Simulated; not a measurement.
## Relaxing a trial structure of CH2Cl2Si2

The starting geometry of this gas-phase singlet was optimised with GFN2-xTB.

| atom | x (Å) | y (Å) | z (Å) |
| --- | --- | --- | --- |
| C | -0.3340 | -0.1440 | -1.4665 |
| Cl | -3.1826 | 0.4549 | -2.3602 |
| Cl | 0.6323 | 2.1423 | -3.2228 |
| Si | -1.4365 | -0.5398 | -2.9898 |
| Si | -0.2117 | 1.7687 | -1.3315 |
| H | 0.6522 | -0.6007 | -1.5899 |
| H | -0.7617 | -0.5557 | -0.5481 |

Where would you expect an optimisation with r2SCAN-D4/def2-SVP to take it?

New bonds form, giving a structure with Cl2 bridging Si5 and Si4, Cl3 bridging Si5 and Si4, given below by its coordinates. Distances that change by over a tenth: Cl2–Si4 (2.11 → 2.41 Å), Cl3–Si5 (2.10 → 2.41 Å). Contacts that close: Cl2–Si5 (3.41 → 2.41 Å), Cl3–Si4 (3.40 → 2.41 Å).

The energy falls by 0.30 eV over 11 steps:

```tsv
step	E − E(last) (eV)
1	0.295
2	0.252
3	0.227
4	0.200
5	0.144
7	0.014
8	0.009
9	0.000
10	0.000
11	0.000
```

Final geometry (Å):

```yaml
atoms:
  - { symbol: C, position_ang: [-0.2870, -0.2184, -1.3987] }
  - { symbol: Cl, position_ang: [-2.7866, 1.0086, -2.1785] }
  - { symbol: Cl, position_ang: [0.1662, 1.7061, -3.5087] }
  - { symbol: Si, position_ang: [-1.0459, -0.3422, -3.1486] }
  - { symbol: Si, position_ang: [-0.6610, 1.6500, -1.2485] }
  - { symbol: H, position_ang: [0.7928, -0.4486, -1.3762] }
  - { symbol: H, position_ang: [-0.8205, -0.8298, -0.6497] }
```

Frequencies at the end are all real (lowest 129 cm⁻¹). Run with an electronic-structure code, 56 s on 1 thread of Arm Neoverse V2, on a shared host.
